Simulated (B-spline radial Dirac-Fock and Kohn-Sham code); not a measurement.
## Th⁴⁺: L3-M45M45 lines in intermediate coupling

System: Th⁴⁺, configuration [Xe] 4f14 5d10 6s2 6p6.

The run's input, task.json:

```json
{"items": [{
  "Z": 90,
  "q": 4,
  "cfg": [[1, 0, 2], [2, 0, 2], [2, 1, 6], [3, 0, 2], [3, 1, 6], [3, 2, 10], [4, 0, 2], [4, 1, 6], [4, 2, 10], [4, 3, 14], [5, 0, 2], [5, 1, 6], [5, 2, 10], [6, 0, 2], [6, 1, 6]],
  "A": 232,
  "rrms": 5.7848,
  "do": ["binding", "quiet", "double"]
}]}
```

Run with: `python xray_run.py task.json out`

These are calculated numbers from an atomic code on a B-spline grid; the model is Dirac-Fock (average of configuration) total-energy differences with a finite nucleus, the Breit interaction including its frequency dependence, and self-energy and vacuum-polarisation corrections. The two-hole levels come from diagonalising the Coulomb interaction among the jj configurations; intensities are independent-particle Coulomb rates. Kinetic energies are from the vacuum level. Correlation energy is missing from these numbers.

| kinetic energy (eV) | J | leading jj holes (weight) | leading LS term (weight) |
| --- | --- | --- | --- |
| 9141.2 | 0 | M4M4 (1.00) | ³P0 (0.54) |
| 9170.9 | 2 | M4M4 (1.00) | ³F2 (0.63) |
| 9318.5 | 4 | M4M5 (1.00) | ¹G4 (0.84) |
| 9319.6 | 1 | M4M5 (1.00) | ³P1 (1.00) |
| 9325.2 | 2 | M4M5 (1.00) | ³P2 (0.51) |
| 9337.3 | 3 | M4M5 (1.00) | ³F3 (1.00) |
| 9457.9 | 0 | M5M5 (1.00) | ¹S0 (0.54) |
| 9482.9 | 2 | M5M5 (1.00) | ¹D2 (0.49) |
| 9493.6 | 4 | M5M5 (1.00) | ³F4 (0.84) |

The intensity is shared as follows: 9318.5 eV 47.4 %, 9493.6 eV 25.5 %, 9337.3 eV 7.9 %, 9482.9 eV 7.9 %, 9325.2 eV 6.1 %, 9170.9 eV 2.7 %, 9457.9 eV 1.5 %, 9141.2 eV 0.5 %, 9319.6 eV 0.5 %.

The strongest line, by its leading LS label ¹G4, lies at 9318.5 eV. The mean weight of the leading component is 1.00 in jj and 0.71 in LS coupling, so jj labels describe these levels better.
